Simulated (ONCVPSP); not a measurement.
## Building the ONCV potential for chlorine (BLYP, scalar-relativistic).

ONCVPSP 4.0.1 was run on this input:

```
# ATOM AND REFERENCE CONFIGURATION
# atsym  z   nc   nv     iexc    psfile
  Cl 17.00    3    2  -106131      upf
#
#   n    l    f
    1    0    2.00
    2    0    2.00
    2    1    6.00
    3    0    2.00
    3    1    4.00
#
# PSEUDOPOTENTIAL AND OPTIMIZATION
# lmax
    2
#
#   l,   rc,      ep,       ncon, nbas, qcut
    0    1.10    0.00    3    7    6.40
    1    1.50    0.00    4    7    5.70
    2    1.30    0.02    4    7    7.30
#
# LOCAL POTENTIAL
# lloc, lpopt,  rc(5),   dvloc0
    4    5    0.85    1.00
#
# VANDERBILT-KLEINMAN-BYLANDER PROJECTORs
# l, nproj, debl
    0    3    2.10
    1    2    1.80
    2    3    3.30
#
# MODEL CORE CHARGE
# icmod, fcfact, rcfact
    0    0.00    0.00
#
# LOG DERIVATIVE ANALYSIS
# epsh1, epsh2, depsh
   -3.00    5.00    0.02
#
# OUTPUT GRID
# rlmax, drl
    6.00    0.01
#
# TEST CONFIGURATIONS
# ncnf
    4
# nvcnf
#   n    l    f
    2
    3    0    2.00
    3    1    5.00
#
    2
    3    0    2.00
    3    1    3.00
#
    2
    3    0    2.00
    3    1    2.00
#
    2
    3    0    1.00
    3    1    6.00
#
```

Command:

```bash
oncvpsp.x < Cl.dat > Cl.out
```

The program printed (shortened: citation, most of the input echo, consistency checks and plot data are left out):

```
ONCVPSP  (Optimized Norm-Conservinng Vanderbilt PSeudopotential)
scalar-relativistic version 4.0.1

#   n    l    f        energy (Ha)
    1    0    2.00    -1.0164709E+02
    2    0    2.00    -9.7533638E+00
    2    1    6.00    -7.5180368E+00
    3    0    2.00    -1.1731183E+00
    3    1    4.00    -7.0836198E-01

Reference configufation results
  iterations    22
  all-electron total energy (Ha)   -4.61124854D+02

Begin loop to  construct optimized pseudo wave functions
and semi-local pseudopoentials for all angular momenta

   Wellstate for l =  0  n =  5
     eigenvalue =   0.9269
     asymptotic potential =   1.4269
     half-point radius =  4.2611

   Wellstate for l =  0  n =  5
     eigenvalue =   3.0269
     asymptotic potential =   3.5269
     half-point radius =  2.5343

Calculating optimized projector #   1

 for l=   0

    Fraction of norm inside rc  0.247007
    Optimizing pswf for qcut=   6.40 a_B^-1,  ecut=  20.50 Ha
    Residual kinetic energy error=  1.20D-04 Ha

    Energy error per electron        Cutoff
         Ha          eV             Ha
         0.01000     0.27211       12.02
         0.00100     0.02721       16.25
         0.00010     0.00272       23.90
         0.00001     0.00027      146.58

Calculating optimized projector #   2

 for l=   0

    Fraction of norm inside rc  0.047383
    Optimizing pswf for qcut=   6.40 a_B^-1,  ecut=  20.50 Ha
    Residual kinetic energy error=  8.73D-04 Ha

    Energy error per electron        Cutoff
         Ha          eV             Ha
         0.01000     0.27211       10.25
         0.00100     0.02721       17.15
         0.00010     0.00272      139.73
         0.00001     0.00027      214.79

Calculating optimized projector #   3

 for l=   0

    Fraction of norm inside rc  0.059134
    Optimizing pswf for qcut=   6.40 a_B^-1,  ecut=  20.50 Ha
    Residual kinetic energy error=  2.10D-03 Ha

    Energy error per electron        Cutoff
         Ha          eV             Ha
         0.01000     0.27211       13.54
         0.00100     0.02721       79.49
         0.00010     0.00272      218.86

   Wellstate for l =  1  n =  5
     eigenvalue =   1.0916
     asymptotic potential =   1.5916
     half-point radius =  4.3790

Calculating optimized projector #   1

 for l=   1

    Fraction of norm inside rc  0.438327
    Optimizing pswf for qcut=   5.69 a_B^-1,  ecut=  16.19 Ha
    Residual kinetic energy error=  2.20D-04 Ha

    Energy error per electron        Cutoff
         Ha          eV             Ha
         0.01000     0.27211        5.52
         0.00100     0.02721        7.96
         0.00010     0.00272       26.68
         0.00001     0.00027       59.37

Calculating optimized projector #   2

 for l=   1

    Fraction of norm inside rc  0.081850
    Optimizing pswf for qcut=   5.69 a_B^-1,  ecut=  16.19 Ha
    Residual kinetic energy error=  1.48D-04 Ha

    Energy error per electron        Cutoff
         Ha          eV             Ha
         0.01000     0.27211        5.88
         0.00100     0.02721        8.22
         0.00010     0.00272       17.42
         0.00001     0.00027       52.66

   Wellstate for l =  2  n =  3
     eigenvalue =   0.0200
     asymptotic potential =   0.5200
     half-point radius =  2.6611

   Wellstate for l =  2  n =  5
     eigenvalue =   3.3200
     asymptotic potential =   3.8200
     half-point radius =  2.8037

   Wellstate for l =  2  n =  6
     eigenvalue =   6.6200
     asymptotic potential =   7.1200
     half-point radius =  2.6514

Calculating optimized projector #   1

 for l=   2

    Fraction of norm inside rc  0.234155
    Optimizing pswf for qcut=   7.31 a_B^-1,  ecut=  26.69 Ha
    Residual kinetic energy error=  2.17D-03 Ha

    Energy error per electron        Cutoff
         Ha          eV             Ha
         0.01000     0.27211       20.84
         0.00100     0.02721       33.39
         0.00010     0.00272       92.63
         0.00001     0.00027      108.67

Calculating optimized projector #   2

 for l=   2

    Fraction of norm inside rc  0.102641
    Optimizing pswf for qcut=   7.31 a_B^-1,  ecut=  26.69 Ha
    Residual kinetic energy error=  1.47D-02 Ha

    Energy error per electron        Cutoff
         Ha          eV             Ha
         0.01000     0.27211       28.33
         0.00100     0.02721       53.17
         0.00010     0.00272      106.06
         0.00001     0.00027      125.66

Calculating optimized projector #   3

 for l=   2

    Fraction of norm inside rc  0.074460
    Optimizing pswf for qcut=   7.31 a_B^-1,  ecut=  26.69 Ha
    Residual kinetic energy error=  5.32D-02 Ha

    Energy error per electron        Cutoff
         Ha          eV             Ha
         0.01000     0.27211       34.12
         0.00100     0.02721       52.56
         0.00010     0.00272      157.65
         0.00001     0.00027      181.91

Construct Vanderbilt / Kleinmman-Bylander projectors

B matrix Hermiticity error, ll=   0
   1   2   -1.0553E-04
   1   3   -2.7277E-04
   2   3   -6.8750E-05

  Orthonormal projector coefficients -7.6603E+01  1.4323E+01  3.2367E+00

B matrix Hermiticity error, ll=   1
   1   2   -9.0856E-05

  Orthonormal projector coefficients  5.5380E+00  6.4013E-01

B matrix Hermiticity error, ll=   2
   1   2   -1.3600E-04
   1   3    1.3686E-04
   2   3    1.2807E-04

  Orthonormal projector coefficients -1.4318E+02 -4.6040E+00 -2.5767E+00

Pseudoatom total energy  -14.382725

Diagnostic tests using Vanderbilt-Kleinman-Bylander pseudopotentials
  1 or more projectors used as specified by nproj input data

   l    rcore       rmatch      e in        delta e   norm test  slope test

   0   1.1055163   1.1390821  -1.1731183  -0.0000686   0.9999674   1.0002528
   0   1.1055163   1.1390821   0.9268817   0.0005986   1.0000924   1.0000924
   0   1.1055163   1.1390821   3.0268817   0.0010784   1.0003071   1.0003071

   1   1.5088989   1.5547123  -0.7083620  -0.0000032   1.0000423   1.0000690
   1   1.5088989   1.5547123   1.0916380   0.0000010   1.0001850   1.0001850

   2   1.3070993   1.3467857   0.0200000   0.0000465   1.0001212   1.0001212
   2   1.3070993   1.3467857   3.3200000   0.0000117   1.0002058   1.0002058
   2   1.3070993   1.3467857   6.6200000   0.0002615   1.0002547   1.0002547

 Testing for bound ghosts
   n   l    E NL Schr. Eq   E Basis Diag.   E Cutoff

       0                       -8.829209    212.66  WARNING - GHOST(-)
   1   0       -1.173187       -1.148389    212.66

   2   1       -0.708365       -0.702394     97.14

       2                      -51.177027    200.59  WARNING - GHOST(-)
   3   2       -0.149253       -0.015041    200.59

 Testing for highly-localized positive-energy ghosts
       l    <radius>/rc     E Basis Diag.   E Cutoff

       0        0.295427      107.511109    212.66  WARNING - GHOST(+)

       2        0.418263       92.832034    200.59  WARNING - GHOST(+)

Test configuration 0

   n   l     f        eae           eps        diff
   1   0  2.0000 -101.64708881
   2   0  2.0000   -9.75336380
   2   1  6.0000   -7.51803685
   3   0  2.0000   -1.17311831   -1.17318696   -6.86D-05
   3   1  4.0000   -0.70836198   -0.70836516   -3.17D-06

    Total energies and differences
      AE_ref= -4.61124854D+02  AE_tst= -4.61124854D+02  dif=  0.00D+00
      PS_ref= -1.43827254D+01  PS_tst= -1.43827254D+01  dif= -5.33D-15
      PSP excitation error=  5.33D-15

Test configuration 1

   n   l     f        eae           eps        diff
   1   0  2.0000 -101.16613155
   2   0  2.0000   -9.28258495
   2   1  6.0000   -7.04607819
   3   0  2.0000   -0.75494585   -0.75512074   -1.75D-04
   3   1  5.0000   -0.31087284   -0.31095419   -8.14D-05

    Total energies and differences
      AE_ref= -4.61124854D+02  AE_tst= -4.61629436D+02  dif= -5.05D-01
      PS_ref= -1.43827254D+01  PS_tst= -1.48874200D+01  dif= -5.05D-01
      PSP excitation error=  1.13D-04

Test configuration 2

   n   l     f        eae           eps        diff
   1   0  2.0000 -102.22011859
   2   0  2.0000  -10.30660931
   2   1  6.0000   -8.07349256
   3   0  2.0000   -1.64423525   -1.64361793    6.17D-04
   3   1  3.0000   -1.15902189   -1.15840663    6.15D-04

    Total energies and differences
      AE_ref= -4.61124854D+02  AE_tst= -4.60195201D+02  dif=  9.30D-01
      PS_ref= -1.43827254D+01  PS_tst= -1.34532376D+01  dif=  9.29D-01
      PSP excitation error=  1.66D-04

Test configuration 3

   n   l     f        eae           eps        diff
   1   0  2.0000 -102.87665902
   2   0  2.0000  -10.93222395
   2   1  6.0000   -8.70250391
   3   0  2.0000   -2.15801204   -2.15546486    2.55D-03
   3   1  2.0000   -1.65348188   -1.65104064    2.44D-03

    Total energies and differences
      AE_ref= -4.61124854D+02  AE_tst= -4.58792414D+02  dif=  2.33D+00
      PS_ref= -1.43827254D+01  PS_tst= -1.20517386D+01  dif=  2.33D+00
      PSP excitation error=  1.45D-03

Test configuration 4

   n   l     f        eae           eps        diff
   1   0  2.0000 -101.21533289
   2   0  2.0000   -9.33154882
   2   1  6.0000   -7.09431741
   3   0  1.0000   -0.77894112   -0.77893456    6.55D-06
   3   1  6.0000   -0.33049585   -0.33056135   -6.55D-05

    Total energies and differences
      AE_ref= -4.61124854D+02  AE_tst= -4.61183152D+02  dif= -5.83D-02
      PS_ref= -1.43827254D+01  PS_tst= -1.44411140D+01  dif= -5.84D-02
      PSP excitation error=  9.07D-05
```

Note: ghosts flagged at negative energy: s at -240.3 eV, d at -1392.6 eV; GHOST(+) flags only above 600 eV. A true bound ghost makes a file unfit for plane-wave use.

The run took about 5.1 s on one core of a shared server CPU.
